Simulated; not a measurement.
A made-up structure of C$_{2}$H$_{5}$BN (charge -1), singlet:

| atom | x (Å) | y (Å) | z (Å) |
| --- | --- | --- | --- |
| B1 | -0.0450 | 0.9428 | -1.0589 |
| N2 | 0.8241 | 0.3791 | -0.3613 |
| C3 | 0.5679 | -0.5694 | 0.1753 |
| C4 | -0.3271 | -0.5722 | 1.1367 |
| H5 | 0.3612 | 1.8867 | -1.3786 |
| H6 | -1.2545 | 0.5275 | -1.4232 |
| H7 | 1.2293 | -1.4550 | -0.1710 |
| H8 | -0.3547 | -1.4034 | 1.5143 |
| H9 | -1.0012 | 0.2640 | 1.5668 |

It is relaxed with PBE-D4/def2-SVPD and then PBE0-D4/def2-TZVPD. Atoms count as bonded within 1.22 times the sum of their covalent radii (H–H: 0.88 Å). The end point is not checked to be a true minimum.

Q: Does its bonding change? (A judgement: the text doesn't fix the answer.)

A: By the calculation: No: no bond forms or breaks.

Where it ends: The first stage lowers the energy by 5.31 eV in 13 steps. It ends as C₂H₅BN ([BH2][N][CH][CH2]), total charge -1:
B1  (-0.032, 1.172, -1.300)
N2  (0.767, 0.464, -0.455)
C3  (0.523, -0.631, 0.273)
C4  (-0.312, -0.792, 1.332)
H5  (0.349, 2.228, -1.789)
H6  (-1.152, 0.784, -1.634)
H7  (1.135, -1.512, 0.020)
H8  (-0.343, -1.736, 1.868)
H9  (-0.936, 0.023, 1.684)
(Å)

Labels in which every atom is bracketed show which atoms are joined, not bond orders.

For scale, one of the runs: PBE0-D4/def2-TZVPD relaxation, 193 basis functions, launched by `dft run in.yaml --threads 2 --pin off --events-out ev --progress --plain --max-ram 4352MiB`. The run took about 32 s on 2 CPU threads of an Intel Xeon Platinum 8488C (shared host).
